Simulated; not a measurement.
The numbers below are computed, except where a source is named.
Og, 118 electrons, occupied as [Rn] 5f14 6d10 7s2 7p6 (a chosen configuration; the ground configuration is not known). Code: a radial shooting solver on a logarithmic mesh with Libxc functionals. Model: Dirac Kohn-Sham, LDA (Slater exchange, Perdew-Wang correlation), spin-unpolarised, spherical densities, point nucleus.

Normalised radial functions P(r) = r R(r) (large component), r in bohr:

```
   r/bohr * 6d3/2, o 6d5/2, + 7s1/2 (the largest magnitude, 1.02, reaches the edge; | marks zero, & curves that meet)
0.0004264                             & +
0.0005872                             & +
0.0008086                             & +
 0.001114                             & +
 0.001521                             &  +
 0.002095                             &  +
 0.002885                             &  +
 0.003973                             & +
 0.005471                             & +
 0.007535                             &+
  0.01029                            +o*
  0.01418                           + |&
  0.01952                          +  | &
  0.02688                          +  |  o*
  0.03702                            +|    o*
  0.05099                             |  +   o*
  0.06965                             |    + &
  0.09592                             | +*o
   0.1321                       *+o   |
   0.1819                   &   +     |
   0.2505                        o *  |   +
    0.345                             |        & *
   0.4751                          +  |            *o
   0.6491                +         *  o
   0.8939      *  o                +  |
    1.231  &                          |                +
    1.695          o *                |                       +
    2.334                     o*      |               +
    3.215                           & |     +
    4.392                             &+
    6.048                             &
    8.329                             &
```

6d3/2: eigenvalue -39.184 eV, 3 radial nodes at r = 0.107, 0.271, 0.619 bohr, <r> = 1.26 bohr, 90 % of the charge inside 1.83 bohr. 6d5/2: eigenvalue -32.207 eV, 3 radial nodes at r = 0.113, 0.284, 0.649 bohr, <r> = 1.35 bohr, 90 % of the charge inside 1.96 bohr. 7s1/2: eigenvalue -27.989 eV, 6 radial nodes at r = 0.00856, 0.0394, 0.104, 0.225, 0.451, 0.933 bohr, <r> = 1.79 bohr, 90 % of the charge inside 2.55 bohr.

Timing: the calculation behind this took 0.3 s on one thread (processor not recorded).
